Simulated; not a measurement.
Reaction (formal exchange of groups at a Zn–C bond): `B[CH2][Zn][CH3]` + `CCl` → `[CH3][Zn][CH2]Cl` + `BC`

Calculated with an electronic-structure code (gas phase, PBE0-D4/def2-TZVP geometries, no zero-point term in ΔE). CCSD(T)/CBS adds triple-zeta CCSD(T) − MP2 to the extrapolated MP2 energy (def2 sets, frozen cores). This one scheme is used for every species. DFT in def2-TZVPP. B3LYP here is the variant with VWN-RPA as its local correlation; programs differ in this. Scalar relativity is left out up to krypton. Each species was taken in one conformer, which may not be the lowest.

```
         level  ΔE (kcal/mol)
       PBE0-D4           13.1
       ωB97X-V           11.6
        B2PLYP           12.5
         B3LYP           11.9
MP2/def2-TZVPP           13.9
  HF/CBS(def2)           10.3
 MP2/CBS(def2)           13.2
CCSD/CBS(def2)           12.1
```

(1) What does CCSD(T)/CBS give? (Estimate.)

Largest T1 diagnostic among the species: 0.013.

## Answers

(1) The calculation gave: +12.8 kcal/mol. The listed levels differ from it by 0.3, -1.2, -0.3, -0.9, 1.1, -2.5, 0.4, -0.7 kcal/mol.

In def2-TZVPP, CCSD(T) changes the Hartree–Fock value by +3.1 kcal/mol (the triples alone add +0.7 kcal/mol) and MP2 changes it by +3.6 kcal/mol.

CCSD(T)/CBS has its own doubt, a few kJ/mol, so smaller differences from it don't rank the levels.

Wall times of runs on species here (5 to 11 atoms): PBE0-D4/def2-TZVPP single point (4 runs), 1.3 to 5.5 s each on 2 to 4 threads; PBE0-D4/def2-TZVP vibrational analysis (2 runs), 16 to 38 s each on 2 threads. They ran on Arm Neoverse N1 or Intel Xeon Platinum 8488C (where recorded). Some hosts were shared with other jobs. The program was a development build.
